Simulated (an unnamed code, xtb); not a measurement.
C5H11NO: which of two isomers lies lower

Structure I is `CCNC(=O)CC`, a singlet and structure II is `CCCCC(N)=O`, a singlet. Both are isolated molecules in the gas phase, relaxed with PBE0-D3(BJ)/def2-SVP; the shapes shown needn't be the lowest conformers.

I (Å):

```xyz
18

C     1.3720    1.5421   -1.5468
C    -0.0713    1.5726   -1.0692
C    -0.7211   -0.2696    0.4232
C    -0.7173   -0.7512    1.8649
C    -1.7402   -1.8437    2.1103
N    -0.2543    0.9968    0.2415
O    -1.0963   -0.9710   -0.4968
H     1.7373    0.5060   -1.6058
H     2.0352    2.1005   -0.8666
H     1.4617    1.9936   -2.5467
H    -0.4554    2.6065   -1.0656
H    -0.7081    0.9874   -1.7481
H     0.0857    1.5039    1.0478
H     0.3007   -1.1298    2.0683
H    -0.8666    0.1024    2.5473
H    -1.6396   -2.2636    3.1214
H    -2.7654   -1.4603    1.9980
H    -1.6118   -2.6495    1.3747
```

II (Å):

```tsv
atom	x (Å)	y (Å)	z (Å)
C	-2.0671	-2.1888	-0.7698
C	-1.9379	-0.8210	-0.1199
C	-0.7489	-0.7210	0.8263
C	-0.6011	0.6432	1.4782
C	-0.1668	1.7197	0.4946
N	-0.4196	2.9949	0.8922
O	0.3878	1.4656	-0.5551
H	-2.1919	-2.9829	-0.0155
H	-1.1689	-2.4328	-1.3591
H	-2.9323	-2.2362	-1.4484
H	-2.8650	-0.5823	0.4325
H	-1.8336	-0.0500	-0.9012
H	-0.8350	-1.4903	1.6125
H	0.1766	-0.9345	0.2673
H	0.1708	0.6080	2.2672
H	-1.5368	0.9473	1.9791
H	-0.1028	3.7532	0.3028
H	-0.8720	3.2086	1.7682
```

Quicker runs give these differences E(II) − E(I): GFN2-xTB +0.136 eV; HF/STO-3G +0.079 eV (at GFN2-xTB geometries); r2SCAN-D4/def2-SVP −0.101 eV (at GFN2-xTB geometries).

Problem. Which of the two would you expect CCSD(T)/def2-SVP + ΔMP2/def2-TZVPP electronic energies to favour?

Solution. Structure II; the calculation gives E(II) − E(I) = −0.162 eV.

How the difference moves with the method:

```json
{"level": "GFN2-xTB", "geometry": "GFN2-xTB", "E(II) − E(I) (eV)": "+0.136", "departure from the last row (eV)": "+0.298", "job, with rough time for the two": "optimisation"}
{"level": "HF/STO-3G", "geometry": "GFN2-xTB", "E(II) − E(I) (eV)": "+0.079", "departure from the last row (eV)": "+0.241", "job, with rough time for the two": "single point, 0.4 s"}
{"level": "r2SCAN-D4/def2-SVP", "geometry": "GFN2-xTB", "E(II) − E(I) (eV)": "−0.101", "departure from the last row (eV)": "+0.061", "job, with rough time for the two": "single point, 4.1 s"}
{"level": "PBE0-D3(BJ)/def2-SVP", "geometry": "PBE0-D3(BJ)/def2-SVP", "E(II) − E(I) (eV)": "−0.100", "departure from the last row (eV)": "+0.062", "job, with rough time for the two": "optimisation, 82 s"}
{"level": "HF/def2-SVP", "geometry": "PBE0-D3(BJ)/def2-SVP", "E(II) − E(I) (eV)": "−0.082", "departure from the last row (eV)": "+0.080", "job, with rough time for the two": "part of the CCSD(T) run"}
{"level": "MP2/def2-SVP", "geometry": "PBE0-D3(BJ)/def2-SVP", "E(II) − E(I) (eV)": "−0.133", "departure from the last row (eV)": "+0.028", "job, with rough time for the two": "part of the CCSD(T) run"}
{"level": "CCSD(T)/def2-SVP", "geometry": "PBE0-D3(BJ)/def2-SVP", "E(II) − E(I) (eV)": "−0.105", "departure from the last row (eV)": "+0.057", "job, with rough time for the two": "single point"}
{"level": "CCSD(T)/def2-SVP + ΔMP2/def2-TZVPP", "geometry": "PBE0-D3(BJ)/def2-SVP", "E(II) − E(I) (eV)": "−0.162", "departure from the last row (eV)": "", "job, with rough time for the two": "single point, 2.1 min"}
```

As drawn, II has 1 C–C, 1 N–H in place of 1 C–N, 1 C–H.

GFN2-xTB, HF/STO-3G put the two in the other order. The largest departure from CCSD(T)/def2-SVP + ΔMP2/def2-TZVPP is that of GFN2-xTB, 0.298 eV. The last row adds to CCSD(T) the change of the MP2 difference between the two basis sets, here −0.057 eV.

With thermal terms from frequencies at re-optimised GFN2-xTB minima (ideal gas, soft modes damped towards free rotors, one conformer each, 298.15 K, 1 atm): on the last row, ΔE + ΔZPE = −0.151, ΔH = −0.157, ΔG = −0.143 eV.

The correlated steps freeze 7 core orbitals. Run with the unnamed code, xtb 6.7.1; the last row on 4 threads of Arm Neoverse V1 on a shared host.
